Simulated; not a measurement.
`F/C=N/[SiH3]` + `[OH][SnH3]` → `[SiH3][O][SnH3]` + `N=CF` at 600 K and 1 bar (ligand exchange at the Si–N bond).

Gas-phase electronic energies from the program, PBE0-D4/def2-TZVP geometries. CCSD(T)/CBS adds triple-zeta CCSD(T) − MP2 to the extrapolated MP2 energy (def2 sets, frozen cores). This one scheme is used for every species. Elements past krypton have def2 core potentials. For Sn outer-core shells are correlated without core-valence functions, which leaves a few kJ/mol of doubt a bond. Each species was taken in one conformer, which may not be the lowest.

| species | CCSD(T)/CBS energy (Eh) | H − E (kJ/mol) | S (J/(mol·K)) |
| --- | --- | --- | --- |
| `F/C=N/[SiH3]` | -484.01982 | 174.6 | 374.4 |
| `[OH][SnH3]` | -291.59405 | 126.1 | 344.5 |
| `[SiH3][O][SnH3]` | -581.91447 | 186.6 | 451.0 |
| `N=CF` | -193.72220 | 115.2 | 286.5 |

H − E and S are ideal-gas, rigid-rotor, harmonic terms from PBE0-D4/def2-TZVP, for one conformer and one mirror image of each species. 1 Eh = 2625.50 kJ/mol, R = 8.31446 J/(mol·K).

Problem. By hand: ΔE, ΔH, ΔS and ΔG.

Solution. ΔE = (-581.91447) + (-193.72220) − (-484.01982) − (-291.59405) = -0.02280 Eh = -59.9 kJ/mol. Δ(H − E) = 186.6 + 115.2 − 174.6 − 126.1 = 1.1, so ΔH = -58.8 kJ/mol. ΔS = 451.0 + 286.5 − 374.4 − 344.5 = 18.6 J/(mol·K). ΔG = -58.8 − 600 × (18.6)/1000 = -70.0 kJ/mol.

Problem. By hand: the equilibrium constant, and the temperature at which ΔG would vanish if ΔH and ΔS stayed fixed.

Solution. log₁₀ K = −ΔG/(RT ln 10) = 6.1. ΔH and −TΔS have one sign here, so there is no such temperature.

ΔH outweighs TΔS. A doubt of 5 kJ/mol in ΔE shifts log₁₀ K by 0.4 here. Other conformers and mirror images would add mixing entropy, several J/(mol·K) or more a flexible species. Modes under 60 cm⁻¹, often nearly free rotors, make the harmonic entropy too high. These are equilibria of isolated gas molecules and say nothing of rates. Largest T1 diagnostic: 0.014 (customary marks: 0.02 for closed shells, 0.045 for open ones).

Wall times of runs on species here (5 to 9 atoms): PBE0-D4/def2-TZVP relaxation (4 runs), 5.5 to 27 s each; PBE0-D4/def2-TZVP vibrational analysis (4 runs), 18 s to 1.7 min each. They ran on 2 to 4 threads of various AMD EPYC and Arm Neoverse processors (where recorded). Some hosts were shared with other jobs. The program was a development build.
